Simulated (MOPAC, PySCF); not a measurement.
C7Si7H20 zinc-blende nanodot `C1[SiH]2C[SiH]3C4[SiH2]C5[SiH2]C([SiH]14)[SiH](C2)C3[SiH2]5`, neutral singlet in the gas phase. The geometry has C3v symmetry (within 0.05 Å) and had no frequency check at the DFT level, so a distortion to lower symmetry isn't ruled out.

Z-matrix (Å, degrees):
```
C
H 1 1.1139
Si 1 1.8975 2 108.38
H 3 1.5093 1 110.46 2 59.59
H 3 1.5093 4 107.82 1 120.77
C 3 1.9007 4 110.17 5 120.26
H 6 1.1130 3 108.70 4 -59.41
Si 6 1.9007 7 108.71 3 119.99
H 8 1.5093 6 110.19 7 59.41
H 8 1.5093 9 107.82 6 120.27
C 8 1.8975 9 110.46 10 120.77
H 11 1.1139 8 108.37 9 -59.57
Si 6 1.9007 7 108.71 3 -119.98
H 13 1.5093 6 110.19 7 -59.40
H 13 1.5093 14 107.82 6 -120.27
C 13 1.8975 14 110.46 15 -120.77
H 16 1.1139 13 108.37 14 59.56
Si 16 1.9046 17 108.39 13 120.39
H 18 1.5109 16 109.72 17 -60.39
C 18 1.8969 19 110.23 16 -121.28
H 20 1.1119 18 109.20 19 58.29
H 20 1.1119 21 106.91 18 118.02
Si 20 1.8972 21 109.96 22 119.33
H 23 1.5108 20 110.72 21 -58.73
C 23 1.8972 24 110.72 20 -119.99
H 25 1.1118 23 109.97 24 -58.73
H 25 1.1118 26 106.91 23 -119.34
Si 25 1.8968 26 109.19 27 -118.02
H 28 1.5109 25 110.23 26 58.27
C 23 1.8972 24 110.72 25 -120.01
H 30 1.1118 23 109.95 24 -58.73
H 30 1.1118 31 106.91 23 -119.35
Si 30 1.8968 31 109.20 32 -118.02
H 33 1.5109 30 110.23 31 58.30
```
Charge 0, spin multiplicity 1.

All levels are single points at this geometry (PBE-D3(BJ)/def2-SVP); Pople sets use spherical d functions. Orbital energies aren't observables, and empty levels follow the basis.

| level | HOMO (eV) | LUMO (eV) | gap (eV) | dipole (D) | vertical IE, Delta-SCF (eV) |
|---|---|---|---|---|---|
| PBE-D3(BJ)/def2-SVP in PySCF | -6.38 | -0.66 | 5.72 | 1.74 | – |
| PBE0-D3(BJ)/def2-SVP in PySCF | -7.57 | 0.13 | 7.70 | 1.70 | 8.93 |
| B3LYP/6-31G* in PySCF | -7.24 | 0.27 | 7.51 | 1.78 | 8.74 |
| PBE/6-31G* in PySCF | -6.27 | -0.46 | 5.81 | 1.88 | – |
| HF/6-31G* in PySCF | -10.32 | 3.62 | 13.94 | 1.67 | 9.63 |
| AM1 in MOPAC | -9.83 | 0.83 | 10.66 | 0.96 | – |
| PM3 in MOPAC | -8.76 | 0.78 | 9.54 | 0.82 | – |
| PM6 in MOPAC | -8.87 | 1.13 | 10.00 | 1.48 | – |
| PM7 in MOPAC | -9.71 | 1.33 | 11.04 | 1.28 | – |
